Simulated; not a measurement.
Mulliken charges of CH5CuOS (`C[S][Cu-][OH2+]`) from ωB97M-V/def2-TZVPP (PBE0-D4/def2-TZVP geometry).

```tsv
atom	x (Å)	y (Å)	z (Å)	charge (e)
C1	0.255	1.677	-1.299	-0.349
S2	1.448	0.640	-0.394	-0.308
Cu3	0.251	-0.770	0.623	0.086
O4	-0.777	-2.137	1.622	-0.257
H5	-0.320	1.099	-2.024	0.122
H6	-0.431	2.192	-0.626	0.122
H7	0.829	2.430	-1.842	0.128
H8	-0.672	-2.089	2.577	0.228
H9	-0.582	-3.044	1.363	0.228
```

Task: By hand: the dipole of these point charges (1 e Å = 4.8032 D).

Result: Σ q r = (-0.585, -0.757, 0.551) e Å, of length 1.104 e Å = 5.30 D.

Task: How does the dipole of the full density compare? (Best estimate.)

Result: the program gave: (-0.747, -1.069, 0.784) e Å, 7.31 D; the point charges give 0.73 times that, at 3° from its direction.

Point charges leave out the atoms' own dipoles, such as those of lone pairs, and Mulliken's split depends on the basis, so the two needn't agree.

Wall-clock times of runs on this molecule (9 atoms): PBE0-D4/def2-TZVPP single point, 3.1 s; PBE0-D4/def2-TZVP vibrational analysis, 1.9 min. They ran on 4 threads of Arm Neoverse V2. The hosts were shared, and the program was a development build.
